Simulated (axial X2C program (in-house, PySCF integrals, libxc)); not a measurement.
A run on NaHs⁺ that gave no curve

A calculation with an in-house relativistic program for diatomic molecules was to scan the bond of NaHs⁺, spin-free and two-component.

Input file and command:
```json
{"zs": [108, 11], "q": 1, "bas": ["dyall-cv3z", "dyall-cv3z"], "levels": ["PBE0", "HF", "PBEsol"], "cc": true, "r0": 2.89, "thr": -1.0, "nmax": 90, "npts": 10, "nst": 2, "ntry": 6}
```
```bash
python so2c.py task.json out
```

Keys: zs atomic numbers; q charge; bas basis sets; levels methods; cc coupled cluster on or off; r0 starting distance in Å; thr threshold in hartree for freezing inner shells (an s shell follows its p shell); nmax most natural virtual spinors; npts points on the curve; nst determinants followed; ntry starts of the search. HF also brings MP2.

Outcome:

It hit its time limit before the bond scan began.
